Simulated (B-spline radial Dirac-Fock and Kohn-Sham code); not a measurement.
# Binding energies of Np²³⁺ at several levels of theory

System: neptunium as Np²³⁺, 1s2 2s2 2p6 3s2 3p6 3d10 4s2 4p6 4d10 4f14 5s2 5p6 5d2.

The density-functional columns are spherical, spin-unpolarised Dirac-Kohn-Sham results without Breit or QED terms: −ε is minus the orbital energy of the initial state and ΔSCF the difference of two total energies. The reference in the last column comes from Dirac-Fock ΔSCF + Breit + QED. All numbers are from a B-spline atomic structure program, in eV; a selection of levels is shown. The Kohn-Sham columns are given as differences from the reference. For the 1s level of heavy atoms much of the gap between ΔSCF and the reference is the Breit and QED part, -764.9 eV here; for other levels the error of the functional can be larger.

| level | LDA −ε − DF | LDA ΔSCF − DF | Dirac-Fock |
| --- | --- | --- | --- |
| K | -34.4 | +762.2 | 119237.7 |
| L1 | -196.4 | -33.0 | 23004.4 |
| L2 | -121.2 | +89.8 | 22173.0 |
| L3 | -164.5 | +0.7 | 18181.1 |
| M1 | -127.7 | -70.3 | 6309.6 |
| M2 | -102.6 | -41.1 | 5934.6 |
| M3 | -104.4 | -50.4 | 5002.7 |
| M4 | -79.0 | -15.8 | 4414.6 |
| M5 | -82.2 | -21.4 | 4228.9 |
| N1 | -78.0 | -47.4 | 2054.1 |
| N2 | -67.0 | -36.2 | 1883.5 |
| N3 | -65.8 | -37.3 | 1634.9 |
| N4 | -49.8 | -21.1 | 1362.4 |
| N5 | -49.6 | -21.5 | 1316.5 |
| N6 | -29.5 | -0.3 | 958.9 |
| N7 | -29.9 | -1.1 | 947.1 |
| O1 | -25.0 | -7.1 | 845.6 |
| O2 | -15.6 | +1.9 | 770.3 |
| O3 | -16.1 | 0.0 | 701.2 |
| O4,5 | -13.0 | +2.1 | 588.3 |

Values without a named source are computed, but for edge energies of neutral atoms, which are taken from tables.
